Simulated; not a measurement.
Cm XII, 85 electrons, occupied as [Hg] 6p5 (not the ground configuration). Calculated with a radial shooting solver on a logarithmic mesh with Libxc functionals: scalar-relativistic Kohn-Sham, PBE, spin-polarised, spherical densities, finite nucleus; open shells are filled with parallel spins first (spin-orbit coupling, left out, can overturn this in heavy ions); Fermi nuclear charge, rms radius 5.8153 fm.

Radial electron density D(r) = 4 pi r^2 rho(r):

```
   r/bohr * D(r) (the largest magnitude, 191, reaches the edge; | marks zero)
 0.001417 |           *
 0.001637 |             *
  0.00189 |                *
 0.002165 |                  *
 0.002501 |                     *
 0.002888 |                        *
 0.003336 |                           *
 0.003852 |                              *
 0.004449 |                                 *
 0.005097 |                                    *
 0.005886 |                                      *
 0.006798 |                                       *
 0.007851 |                                        *
 0.009067 |                                       *
  0.01047 |                                      *
  0.01209 |                                    *
  0.01385 |                                   *
    0.016 |                                  *
  0.01848 |                                   *
  0.02134 |                                      *
  0.02465 |                                          *
  0.02846 |                                               *
  0.03261 |                                                   *
  0.03766 |                                                      *
  0.04349 |                                                      *
  0.05023 |                                                  *
  0.05801 |                                              *
    0.067 |                                           *
  0.07676 |                                            *
  0.08864 |                                               *
   0.1024 |                                                    *
   0.1182 |                                                    *
   0.1365 |                                               *
   0.1577 |                                       *
   0.1807 |                                 *
   0.2086 |                                 *
    0.241 |                                    *
   0.2783 |                                      *
   0.3214 |                                  *
   0.3712 |                          *
   0.4286 |                  *
   0.4911 |              *
   0.5672 |            *
    0.655 |           *
   0.7564 |         *
   0.8736 |      *
    1.009 |    *
    1.156 |   *
    1.335 |  *
    1.542 | *
     1.78 |*
    2.056 *
    2.375 *
    2.721 *
    3.142 *
    3.629 *
```

D(r) has 4 maxima, at r = 0.00785, 0.0398, 0.112, 0.274 bohr, and minima at 0.0161, 0.0703, 0.196 bohr, inside which lie 1.83, 10.80, 30.13 electrons.

Timing: the run behind this took 0.17 s of wall time on one thread (processor not recorded).
